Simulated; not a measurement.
Lr100+, 3 electrons, occupied as [He] 2s1 (the NIST ground configuration).

All-electron calculation, Dirac Kohn-Sham, exchange-only PBE, spin-unpolarised, spherical densities, finite nucleus; Fermi nuclear charge, rms radius 5.95 fm (estimated from 0.836 A^(1/3) + 0.57 fm). Program: a radial shooting solver on a logarithmic mesh with Libxc functionals.

Energy parts (Ry):
| part | energy |
|---|---|
| total | -28532.3186 |
| kinetic | 42744.2298 |
| electron-nucleus | -71556.4735 |
| Hartree | 482.0386 |
| exchange | -202.1135 |

Orbitals (lengths in bohr, moments of r in powers of bohr; r(max) is where P^2 peaks):
orbital  occ.  eigenvalue (Ry)      <r^2>       <r^4>  <1/r>    r(max)
1s1/2       2        -12449.51  0.0001853   1.023e-07  153.1  0.006479
2s1/2       1        -3204.582   0.002504  0.00001129  41.50   0.03949

The highest occupied level is 2s1/2 at -43601 eV. For comparison, the ionisation energy in NIST's Atomic Spectra Database is 43759 eV (theoretical). In exact Kohn-Sham theory the highest level is minus the ionisation energy, but local and semilocal functionals leave it too shallow, through self-interaction and a potential that decays too fast; potentials with the right tail come closer. The electron density at the nucleus is 1.345e+07 e/bohr^3. Summed over all electrons, <r^2> = 0.002874 bohr^2, which gives a Langevin (diamagnetic) susceptibility term of -0.00228 x 10^-6 cm^3/mol.

Beside tabulated values, note that spin-unpolarised runs miss the spin-polarisation part of the exchange energy of open shells.

The calculation behind this needed 0.01 s of wall time on one thread (processor not recorded).
